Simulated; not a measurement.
Reactions of `[SiH3]C[AsH][SiH3]`.

Program: an electronic-structure code. Geometries: PBE0-D4/def2-TZVP. ΔE: electronic, gas phase. CCSD(T)/CBS is the MP2 limit (def2-TZVPP, def2-QZVPP) plus CCSD(T) − MP2 in def2-TZVPP, frozen cores. This one scheme is used for every species, atoms too. DFT in def2-TZVPP. B3LYP here is the variant with VWN-RPA as its local correlation; programs differ in this. Open shells (•) are unrestricted, without spin–orbit coupling. Spin–orbit coupling would lower the free atoms: a little for C, Si. For As, Ge, Se outer-core shells are correlated without core-valence functions, so the limit isn't a true one: a few kJ/mol of doubt a bond, and 10 to 20 or more in all where bonds break to atoms. Scalar relativity is left out up to krypton. One conformer a species, not always the lowest.

```
                                                                                  reaction  B3LYP-D4 (kJ/mol)  PBE-D4 (kJ/mol)  CCSD(T)/CBS(def2) (kJ/mol)
                                       `[SiH3]C[AsH][SiH3]` + CH₄ → `CC[AsH][SiH3]` + SiH₄                 51               51                          51
                                            `[SiH3]C[AsH][SiH3]` → As• + C• + 9 H• + 2 Si•               3966             3939                        3961
 `[SiH3]C[AsH][SiH3]` + `[NH2][Al]([OH])[F]` → `[NH2][Al]([F])[O][SiH3]` + `[SiH3]C[AsH2]`                -88              -66                         -85
`[SiH3]C[AsH][SiH3]` + `[NH2][Al]([NH2])[F]` → `[NH2][Al]([F])[NH][SiH3]` + `C[AsH][SiH3]`                -58              -51                         -56
                                        `[SiH3]C[AsH][SiH3]` + H₂ → `[SiH3]C[AsH2]` + SiH₄                  4               14                           7
                                    `[SiH3]C[AsH][SiH3]` + H₂ → `[SiH3][AsH2]` + `C[SiH3]`                -55              -51                         -50
                                       `[SiH3]C[AsH][SiH3]` + CH₄ → `C[AsH]C[SiH3]` + SiH₄                 62               67                          60
                                `[SiH3]C[AsH][SiH3]` + CH₃OH → `CO[AsH][SiH3]` + `C[SiH3]`                 -5                1                           8
               `[SiH3]C[AsH][SiH3]` + `C[Se][GeH3]` → `[SiH3][Se][GeH3]` + `CC[AsH][SiH3]`                -66              -68                         -70
     `[SiH3]C[AsH][SiH3]` + `[CH2]1[NH][AlH]1` → `[SiH3][N]1[CH2][AlH]1` + `[SiH3]C[AsH2]`                -45              -30                         -43
```

Largest T1 diagnostic: 0.015, for `[CH2]1[NH][AlH]1`.

Wall times of runs on species here (2 to 13 atoms): PBE-D4/def2-TZVPP single point (20 runs), 0.1 to 6.5 s each on 2 to 4 threads; PBE0-D4/def2-TZVPP single point (20 runs), 0.05 to 8 s each on 2 to 4 threads; CCSD(T)/def2-QZVPP single point (5 runs), 0.15 to 87 s each on 2 threads, plus one NVIDIA H100 GPU for one of the runs; PBE0-D4/def2-TZVP relaxation (20 runs), 0.15 s to 2.6 min each on 2 to 4 threads; CCSD(T)/def2-TZVPP single point (20 runs), 0.1 s to 6.6 min each on 2 to 4 threads, plus one NVIDIA H100 GPU for 2 of the runs; PBE0-D4/def2-TZVP vibrational analysis (18 runs), 0.15 s to 13 min each on 2 to 4 threads. They ran on various AMD EPYC, Arm Neoverse and Intel Xeon processors (where recorded). Some hosts and some GPUs were shared, so the times are rough. The program was a development build.
